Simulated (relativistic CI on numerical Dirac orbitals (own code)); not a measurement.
# Sensitivity of the levels of Md82+ to α and to the nuclear radius

Calculated at this level of theory: Dirac-Coulomb-Breit CI, orbitals from a KLI potential per configuration, derivatives by finite differences, unscaled Slater integrals, QED left out (own radial code, finite nucleus).

Configuration list (outside the closed core [Ne]): 3s²3p⁶3d, 3s²3p⁵3d², 3s3p⁶3d², 3s²3p⁶4s, 3s²3p⁶4p, 3p⁶3d³, 3p⁵3d⁴. Double excitations out of closed p, d and f shells are left out; levels of such configurations are missing from the list, as are those of other unlisted configurations, and high levels can miss mixing partners.

With x = (α/α₀)² − 1 an excitation energy changes as ω = ω₀ + qx; K = 2q/ω₀ is the relative enhancement. Terms are leading LS components, so labels can repeat. The field-shift factor is F = δν/δ⟨r²⟩ for the transition from the lowest level.

Lowest level 3s²3p⁶3d ²D3/2.

```tsv
Level	ω₀ (cm⁻¹)	q (cm⁻¹)	K	F (GHz/fm²)
3s²3p⁶3d ²D5/2	2630399	2.742e+06	2.08	337
3s²3p⁵3d² ⁴D°3/2	3122596	362800	0.232	261
3s²3p⁵3d² ⁴D°1/2	3183555	391200	0.246	266
3s²3p⁵3d² ⁴F°5/2	3206299	355400	0.222	263
3s²3p⁵3d² ²G°7/2	3215384	333300	0.207	261
3s²3p⁵3d² ²P°3/2	3531248	397300	0.225	273
3s²3p⁵3d² ⁴D°5/2	5673718	3.089e+06	1.09	596
3s²3p⁵3d² ⁴G°9/2	5709702	3.058e+06	1.07	596
3s²3p⁵3d² ⁴F°7/2	5763141	3.078e+06	1.07	599
3s²3p⁵3d² ⁴D°3/2	5821244	3.098e+06	1.06	598
3s²3p⁵3d² ²H°11/2	5833147	3.037e+06	1.04	599
3s²3p⁵3d² ⁴P°5/2	5835603	3.085e+06	1.06	600
3s²3p⁵3d² ²G°7/2	5860609	3.066e+06	1.05	600
```

At this charge energies of transitions that change n are usually good to better than 1 %, and those within a shell (Δn = 0) to a few per cent.
